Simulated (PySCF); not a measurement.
This PySCF input asks for the NMR shieldings of B(NCMe)H3 ([H]B([H])([H])<-N#CC, C₂H₆BN); the geometry comes from PBE0-D3(BJ)/def2-SVP.

```python
import basis_set_exchange as bse
import numpy as np
from pyscf import gto, dft
from pyscf.prop import nmr

atoms = """
B     0.000306    0.005205   -2.085128
N    -0.000620    0.001470   -0.554034
C    -0.000431   -0.001515    0.596553
C    -0.000273   -0.005083    2.043310
H    -1.033167   -0.039183    2.419483
H     0.487493    0.905069    2.421722
H     0.544832   -0.884009    2.417273
H     1.177914    0.007669   -2.418604
H    -0.589460    1.024731   -2.417817
H    -0.586605   -1.014344   -2.422759
"""
names = dict.fromkeys(["B", "N", "C", "H"], "pcSseg-1")
basis = {el: gto.basis.parse(bse.get_basis(n, elements=[el], fmt="nwchem")) for el, n in names.items()}
mol = gto.M(atom=atoms, basis=basis, charge=0, verbose=0)
mf = dft.RKS(mol, xc="GGA_XC_KT2")
mf.grids.level = 2
mf.grids.alignment = dft.numint.BLKSIZE   # the property module wants whole blocks of grid points
mf.conv_tol = 1e-9
mf.kernel()

calc = nmr.RKS(mf)   # GIAO
sigma = calc.kernel()   # uncoupled for a functional without exact exchange
for i, s in enumerate(sigma):   # ppm
    print("%2d %-2s %9.2f" % (i, mol.atom_pure_symbol(i), np.trace(s) / 3))
```

Problem. What are the results?

Solution. 
```
 0 B     136.59
 1 N      40.24
 2 C      81.02
 3 C     180.28
 4 H      28.97
 5 H      28.97
 6 H      28.97
 7 H      28.90
 8 H      28.90
 9 H      28.90
```

These numbers come from an equivalent density-fitted implementation of the same equations, which agrees with the script to about 0.01 ppm for H and up to a few tenths of a ppm for heavy atoms, so last digits may differ.

Problem. Turn these shieldings into chemical shifts. δ = σ(ref) − σ, references computed at the same level: BF3·OEt2 for 11B (σref 99.90); 15N (σref 264.30) vs NH3; TMS for 13C (σref 183.22) and 1H (σref 31.18).

Solution. Averaging equivalent atoms: B 0: -36.7; N 1: 224.1; C 2: 102.2; C 3: 2.9; H 7/8/9: 2.28; H 4/5/6: 2.21 ppm. Experimental scales use liquid or dissolved standards, which lie at an offset from isolated NH3 (liquid NH3: subtract about 20 ppm). Unscaled 15N shifts of sp2 nitrogen come out 20 to 40 ppm too high even then.

Size and cost of the density-fitted run: 98 basis functions, 6 s wall time on 1 thread of an Arm Neoverse V2, shared host.
